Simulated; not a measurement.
The numbers below are computed, except where a source is named.
Kinetic energies: the exact non-interacting value of the Kohn-Sham orbitals and orbital-free approximations, as 100 (|E| - |E exact|)/|E exact|, negative where the magnitude is too small. Species: Og [Rn] 5f14 6d10 7s2 7p6; H 1s1; Sr [Kr] 5s2. Code: a radial shooting solver on a logarithmic mesh with Libxc functionals. Model: non-relativistic Kohn-Sham, PBE, spin-polarised, spherical densities, point nucleus. Every spin shell is full or empty, so the densities are truly spherical. Functionals are evaluated on that one density, not self-consistently.

functional,Og,H,Sr
exact (hartree),46322.7,0.494812,3131.29
Thomas-Fermi,-4.08,-8.99,-5.76
TF + vW,+26.98,+91.01,+39.76
TF + vW/5,+2.13,+11.01,+3.34
LC94,+0.03,+1.69,+0.06
revAPBEK,+0.15,+2.46,+0.34
Perdew 92,-0.62,+2.14,-0.69
Thakkar,-0.89,+1.92,-0.48
Pearson,-0.74,-2.89,-1.02
LKT,+13.75,+61.68,+21.34
PG1,+10.68,+54.24,+16.84
DePristo-Kress,-0.21,+1.98,-0.06
Ernzerhof,-0.46,+5.74,-0.37

Timing: 3 timed runs behind this needed 0.06 to 0.38 s of wall time each, on one thread (processor not recorded).
